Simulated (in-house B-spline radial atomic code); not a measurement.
Orbital energies and mean radii along the 84-electron series, configuration 1s2 2s2 2p6 3s2 3p6 3d10 4s2 4p6 4d10 4f14 5s2 5p6 5d10 5f5/2(4) 6s2. The effective charge is n√(-2ε), a non-relativistic measure. Computed with a B-spline radial code for spherical atoms: Dirac-Hartree-Fock, jj configuration that fills j = l - 1/2 first, finite nuclei.

For ions that NIST doesn't list, the configuration is carried over from the isoelectronic series.

```tsv
ion	Z	energy of 5p1/2 (Eh)	mean radius of 5p1/2 (bohr)	energy of 5p3/2 (Eh)	mean radius of 5p3/2 (bohr)	energy of 6s1/2 (Eh)	mean radius of 6s1/2 (bohr)	energy of 5d3/2 (Eh)	mean radius of 5d3/2 (bohr)	effective charge of 5p1/2
Es15+	99	-24.092	0.59535	-20.521	0.66531	-11.274	1.1113	-16.039	0.71482	34.707
Fm16+	100	-25.856	0.58223	-22.018	0.65203	-12.316	1.0789	-17.405	0.69772	35.955
Md17+	101	-27.684	0.56958	-23.562	0.63926	-13.398	1.0485	-18.817	0.68148	37.205
No18+	102	-29.576	0.55735	-25.153	0.62697	-14.521	1.0197	-20.276	0.66601	38.455
Lr19+	103	-31.533	0.54554	-26.791	0.61513	-15.684	0.99243	-21.78	0.65127	39.707
Rf20+	104	-33.555	0.53411	-28.475	0.60372	-16.89	0.96656	-23.331	0.63721	40.961
Db21+	105	-35.645	0.52305	-30.206	0.59272	-18.136	0.94195	-24.926	0.62376	42.216
Sg22+	106	-37.801	0.51233	-31.982	0.58211	-19.425	0.91851	-26.568	0.6109	43.475
Bh23+	107	-40.027	0.50193	-33.805	0.57187	-20.756	0.89613	-28.254	0.59858	44.736
```

Question: How does the screening of 5p1/2 change?

Answer: Z less the effective charge goes from 64.29 at Z = 99 to 62.26 at Z = 107.

Cost: 9 timed runs behind this took 0.87 to 1.6 s of wall time each (median 1.3 s), on one thread (processor not recorded).
